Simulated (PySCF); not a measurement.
**[closo-2-SiB9 (Me on Si)]-: computed shieldings and shifts**

[closo-2-SiB9 (Me on Si)]-, [CH12B9Si]-, point group C1.

Geometry:
```tsv
atom	x (Å)	y (Å)	z (Å)
B1	0.286	0.219	-1.835
Si2	-0.197	0.833	0.886
B3	1.400	0.531	-0.431
B4	1.169	-1.149	-1.046
B5	-0.642	-1.255	-1.343
B6	0.905	-0.886	0.730
B7	0.047	1.593	-0.877
B8	-0.989	-0.996	0.420
B9	0.143	-2.151	-0.119
B10	-1.245	0.376	-0.867
H11	0.467	0.428	-3.012
C12	-0.527	1.692	2.515
H13	-0.449	0.981	3.350
H14	-1.541	2.119	2.504
H15	0.193	2.509	2.666
H16	2.525	0.967	-0.359
H17	2.116	-1.638	-1.619
H18	-1.297	-1.838	-2.177
H19	1.566	-1.117	1.720
H20	0.033	2.756	-1.198
H21	-1.900	-1.321	1.150
H22	0.175	-3.338	0.085
H23	-2.378	0.676	-1.163
```

Total charge -1.

GIAO calculations in PySCF 2.14.0 with density-fitted response routines on the PBE0-D3(BJ)/def2-SVP structure: isolated species, non-relativistic, equivalent atoms averaged; basis pcSseg-1.

Question: Give the isotropic shieldings (ppm) with PBE0, wB97X-D.

Answer: 
| atoms | environment | PBE0 | wB97X-D |
| --- | --- | --- | --- |
| Si2 | silicon bonded to C, 5 B | 422.2 | 420.8 |
| C12 | carbon bonded to Si, 3 H | 196.7 | 197.1 |
| B9 | boron bonded to 4 B, H | 93.7 | 95.5 |
| B7 | boron bonded to 3 B, Si, H | 117.8 | 119.3 |
| B3/B10 | boron bonded to 4 B, Si, H | 126.5 | 127.0 |
| B4/B5 | boron bonded to 5 B, H | 126.6 | 127.0 |
| B1 | boron bonded to 5 B, H | 135.9 | 136.4 |
| B6/B8 | boron bonded to 4 B, Si, H | 140.8 | 141.0 |
| H22 | hydrogen on a boron bonded to 4 B | 26.57 | 26.69 |
| H20 | hydrogen on a boron bonded to 3 B, Si | 28.12 | 28.28 |
| H17/H18 | hydrogen on a boron bonded to 5 B | 29.94 | 30.10 |
| H16/H23 | hydrogen on a boron bonded to 4 B, Si | 30.02 | 30.16 |
| H11 | hydrogen on a boron bonded to 5 B | 30.66 | 30.78 |
| H19/H21 | hydrogen on a boron bonded to 4 B, Si | 30.84 | 30.98 |
| H13/H14/H15 | hydrogen on a carbon bonded to Si | 31.09 | 31.26 |
| HOMO–LUMO gap (eV) | – | 6.35 | 9.74 |

Question: And the chemical shifts, against references computed in the same way?

Answer: 
```tsv
atoms	nucleus, reference	PBE0	wB97X-D
Si2	²⁹Si, TMS	-70.2	-67.8
C12	¹³C, TMS	-12.3	-12.5
B9	¹¹B, BF3·OEt2	7.1	6.1
B7	¹¹B, BF3·OEt2	-17.1	-17.7
B3/B10	¹¹B, BF3·OEt2	-25.8	-25.4
B4/B5	¹¹B, BF3·OEt2	-25.8	-25.4
B1	¹¹B, BF3·OEt2	-35.2	-34.8
B6/B8	¹¹B, BF3·OEt2	-40.0	-39.4
H22	¹H, TMS	4.70	4.69
H20	¹H, TMS	3.15	3.10
H17/H18	¹H, TMS	1.32	1.28
H16/H23	¹H, TMS	1.25	1.22
H11	¹H, TMS	0.60	0.60
H19/H21	¹H, TMS	0.43	0.40
H13/H14/H15	¹H, TMS	0.18	0.12
```

Question: Which part of the shielding of Si2 depends on the functional?

Answer: Diamagnetic: PBE0 890, wB97X-D 891 ppm; paramagnetic: PBE0 -468, wB97X-D -471 ppm.

Wall time of the runs with 23 atoms in the input: wB97X-D/pcSseg-1 NMR shielding, 90 s; PBE0/pcSseg-1 NMR shielding, 1.7 min. They ran on one thread of Intel Xeon Platinum 8488C. This isn't a like-for-like benchmark. The hosts were shared with other jobs, which can slow a run.
